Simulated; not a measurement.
Task: Species: Pu4+. Configuration: [Rn] 5f4 (the NIST ground configuration). All-electron calculation, Dirac Kohn-Sham, AM05, spin-unpolarised, spherical densities, finite nucleus; open shells fill j = l - 1/2 first; Fermi nuclear charge, rms radius 5.8948 fm. Program: a radial shooting solver on a logarithmic mesh with Libxc functionals.

Spin-orbit splittings of the eigenvalues, e(l+1/2) - e(l-1/2), with zeta = 2 splitting/(2l+1) and mean radii in bohr:

| shell | occ. | splitting (eV) | zeta (eV) | <r> j=l-1/2 | <r> j=l+1/2 |
|---|---|---|---|---|---|
| 2p | 6 | 4256 | 2837 | 0.04415 | 0.05465 |
| 3p | 6 | 985.9 | 657.3 | 0.1337 | 0.1526 |
| 3d | 10 | 197.9 | 79.14 | 0.1314 | 0.1369 |
| 4p | 6 | 260.1 | 173.4 | 0.3071 | 0.3442 |
| 4d | 10 | 47.55 | 19.02 | 0.3399 | 0.3509 |
| 4f | 14 | 12.63 | 3.609 | 0.3379 | 0.3433 |
| 5p | 6 | 63.65 | 42.44 | 0.6630 | 0.7422 |
| 5d | 10 | ? | ? | 0.8240 | 0.8515 |
| 5f | 4 | 1.237 | 0.3534 | 1.219 | 1.244 |
| 6p | 6 | 11.48 | 7.656 | 1.519 | 1.718 |

Estimate the 5d splitting.

Result: 9.537 eV (zeta = 3.815 eV).

Cost: the calculation behind this took 0.2 s on one thread (processor not recorded).
